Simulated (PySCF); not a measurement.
Two species compared at the same levels of theory.

First species: C₇H₁₃P.
SMILES: `CC(C)(C)P=C=CC`

Second species: C5H5NO3Si.
SMILES with atom numbers: `[N:1]#[C:2][Si@H:3]([CH:4]=[O:5])/[CH:6]=[CH:7]\[C:8](=[O:9])[OH:10]` (hydrogens: H11 on Si3; H12 on C4; H13 on C6; H14 on C7; H15 on O10)

Levels: PBE0/pcSseg-1 for dipole moment, HOMO energy, LUMO energy and HOMO–LUMO gap; GFN2-xTB for rotational constant A and rotational constant C. Geometries: GFN2-xTB. All species are isolated and taken at one optimised geometry, non-relativistic unless stated; the electronic structure was computed with PySCF and density fitting.

The conformers computed, where there is a choice (atom-mapped SMILES and torsion angles):
- `[CH3:1][CH:2]=[C:3]=[P:4][C:5]([CH3:6])([CH3:7])[CH3:8]`: C3–P4–C5–C6 -61°
- `[N:1]#[C:2][Si@H:3]([CH:4]=[O:5])/[CH:6]=[CH:7]\[C:8](=[O:9])[OH:10]`: C2–Si3–C4–O5 -156°, C2–Si3–C6–C7 69°, C6–C7–C8–O9 -2°, H–O10–C8–C7 180°

Values for the first species:

* Dipole moment: 1.72 D
* HOMO energy: -6.73 eV
* LUMO energy: -1.17 eV
* HOMO–LUMO gap: 5.56 eV
* Rotational constant A: 2.974 GHz
* Rotational constant C: 0.903 GHz

(1) Estimate the same properties for the second species, and the change in each.

Results:

(1) 
| property | first | second | second less first |
| --- | --- | --- | --- |
| dipole moment | 1.72 D | 3.30 D | +1.58 D |
| HOMO energy | -6.73 eV | -7.13 eV | -0.40 eV |
| LUMO energy | -1.17 eV | -2.68 eV | -1.51 eV |
| HOMO–LUMO gap | 5.56 eV | 4.45 eV | -1.11 eV |
| rotational constant A | 2.974 GHz | 1.355 GHz | -1.619 GHz |
| rotational constant C | 0.903 GHz | 0.811 GHz | -0.092 GHz |

On the first: The dipole equals about 5.7 × 10⁻³⁰ C·m (1 D = 3.33564 × 10⁻³⁰ C·m).

On the second: The dipole equals about 11.0 × 10⁻³⁰ C·m (1 D = 3.33564 × 10⁻³⁰ C·m).

Of two timed runs behind this (PBE0/pcSseg-1 NMR shielding; inputs of 15 to 21 atoms), the shorter took 40 s of wall time and the longer 2 min, on one thread of Arm Neoverse V2 or Intel Xeon at 2.5 GHz. The hosts were shared, so the times are rough.
